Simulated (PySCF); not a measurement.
Intended: C2H8Si, charge -1, doublet, at a GFN2-xTB geometry (a state made from the parent by changing its charge; the spin is typed, not shown lowest) (in this run its highest filled SCF level lies above zero, so its values depend strongly on the basis, on diffuse functions most of all), HF/cc-pVDZ (PySCF).

PySCF was given this input:
```python
from pyscf import gto, scf

mol = gto.M(
    atom='''
Si
C  1 1.919968
C  1 1.919968 2 115.421167
H  1 93.376935 3 1.588987 2 95.357970
H  1 1.588279 4 167.469073 2 122.131357
H  2 1.090694 1 113.027442 5 35.559537
H  2 1.090603 6 106.856790 1 120.292979
H  2 1.090608 7 106.860360 6 -114.701399
H  3 1.090603 1 109.320334 5 83.315918
H  3 1.090694 9 106.856789 1 122.639813
H  3 1.090608 9 106.860360 10 114.701398
''',
    basis='cc-pvdz',
    charge=-1,
    spin=1,
    verbose=4,
)

mf = scf.UHF(mol)
mf.kernel()
```

The log (banner, timings and long lists left out):

```
PySCF version 2.14.0

[INPUT] verbose = 4
[INPUT] num. atoms = 11
[INPUT] num. electrons = 35
[INPUT] charge = -1
[INPUT] spin (= nelec alpha-beta = 2S) = 1
[INPUT] symmetry False subgroup None
[INPUT] Mole.unit = angstrom
[INPUT] Symbol           X                Y                Z      unit          X                Y                Z       unit  Magmom
[INPUT]  1 Si     0.000000000000   0.000000000000   0.000000000000 AA    0.000000000000   0.000000000000   0.000000000000 Bohr   0.0
[INPUT]  2 C      1.919968000000   0.000000000000   0.000000000000 AA    3.628213687929   0.000000000000   0.000000000000 Bohr   0.0
[INPUT]  3 C     -0.824182410764   0.000000000000   1.734070493034 AA   -1.557479033027   0.000000000000   3.276918312524 Bohr   0.0
[INPUT]  4 H    -40.286766622526  -2.577982393247  84.199658145841 AA  -76.130955360842  -4.871680677189 159.114293677643 Bohr   0.0
[INPUT]  5 H      0.503581851243  -0.246459015998  -1.486032790477 AA    0.951631780151  -0.465740041166  -2.808194986125 Bohr   0.0
[INPUT]  6 H      2.346616912413   0.442276430792  -0.901096923721 AA    4.434463283733   0.835781325546  -1.702826397520 Bohr   0.0
[INPUT]  7 H      2.280793265652  -1.028013776160   0.049068394117 AA    4.310074618834  -1.942664489223   0.092725826254 Bohr   0.0
[INPUT]  8 H      2.346826361476   0.526194011577   0.854597923636 AA    4.434859085099   0.994362570267   1.614956022294 Bohr   0.0
[INPUT]  9 H     -0.302485123857  -0.705718326306   2.381533610407 AA   -0.571614040845  -1.333614357806   4.500446280116 Bohr   0.0
[INPUT] 10 H     -1.870363976196  -0.307408516756   1.709220188989 AA   -3.534475668264  -0.580917905028   3.229958043767 Bohr   0.0
[INPUT] 11 H     -0.781961977737   0.972061738230   2.226756216157 AA   -1.477693977747   1.836930461423   4.207959394709 Bohr   0.0

nuclear repulsion = 103.659137325388
number of shells = 39
number of NR pGTOs = 149
number of NR cGTOs = 86
basis = cc-pvdz
ecp = {}

******** <class 'pyscf.scf.uhf.UHF'> ********
method = UHF
initial guess = minao
damping factor = 0
level_shift factor = 0
DIIS = <class 'pyscf.scf.diis.CDIIS'>
diis_start_cycle = 1
diis_space = 8
diis_damp = 0
SCF conv_tol = 1e-09
SCF conv_tol_grad = None
SCF max_cycles = 50
direct_scf = True
direct_scf_tol = 1e-13
number electrons alpha = 18  beta = 17
Set gradient conv threshold to 3.16228e-05
init E= -369.011381339979

cycle= 1 E= -369.012061362208  delta_E= -0.00068  |g|= 0.238  |ddm|= 1.93
cycle= 2 E= -369.029406102633  delta_E= -0.0173  |g|= 0.233  |ddm|= 2.33
cycle= 3 E= -369.058751547547  delta_E= -0.0293  |g|= 0.121  |ddm|= 2.35
cycle= 4 E= -369.068170396869  delta_E= -0.00942  |g|= 0.0685  |ddm|= 0.133
cycle= 5 E= -369.071060654325  delta_E= -0.00289  |g|= 0.0464  |ddm|= 0.0622
cycle= 6 E= -369.072274753575  delta_E= -0.00121  |g|= 0.0353  |ddm|= 0.035
cycle= 7 E= -369.073865952976  delta_E= -0.00159  |g|= 0.0145  |ddm|= 0.0751
cycle= 8 E= -369.074268074599  delta_E= -0.000402  |g|= 0.00278  |ddm|= 0.0558
cycle= 9 E= -369.074305604743  delta_E= -3.75e-05  |g|= 0.00247  |ddm|= 0.0146
cycle= 10 E= -369.074339160617  delta_E= -3.36e-05  |g|= 0.00203  |ddm|= 0.0124
cycle= 11 E= -369.074392418524  delta_E= -5.33e-05  |g|= 0.00117  |ddm|= 0.0283
cycle= 12 E= -369.074415591967  delta_E= -2.32e-05  |g|= 0.000614  |ddm|= 0.0241
cycle= 13 E= -369.074420375694  delta_E= -4.78e-06  |g|= 0.00038  |ddm|= 0.00976
cycle= 14 E= -369.074422237254  delta_E= -1.86e-06  |g|= 0.000222  |ddm|= 0.00633
cycle= 15 E= -369.074422835698  delta_E= -5.98e-07  |g|= 0.000135  |ddm|= 0.00369
cycle= 16 E= -369.074423003969  delta_E= -1.68e-07  |g|= 8.29e-05  |ddm|= 0.00186
cycle= 17 E= -369.074423053044  delta_E= -4.91e-08  |g|= 3.88e-05  |ddm|= 0.00122
cycle= 18 E= -369.074423060019  delta_E= -6.98e-09  |g|= 1.69e-05  |ddm|= 0.00035
cycle= 19 E= -369.074423060915  delta_E= -8.96e-10  |g|= 7.98e-06  |ddm|= 7.75e-05
Extra cycle  E= -369.074423061043  delta_E= -1.28e-10  |g|= 5.68e-06  |ddm|= 1.41e-05
converged SCF energy = -369.074423061043  <S^2> = 0.78318431  2S+1 = 2.0329135
```

Find the mistake and give the fix.

Distance and angle are swapped in row 4. The run ends without an error, but with the wrong result: -369.07442 Eh against -369.23254 Eh for the correct input (99.2 kcal/mol). Signs: nuclear repulsion 103.66 Eh in place of 111.85 Eh; <S^2> 0.78 in place of 0.76. Mend: distance first, then angle.
```diff
 C  1 1.919968 2 115.421167
-H  1 93.376935 3 1.588987 2 95.357970
+H  1 1.588987 3 93.376935 2 95.357970
 H  1 1.588279 4 167.469073 2 122.131357
```
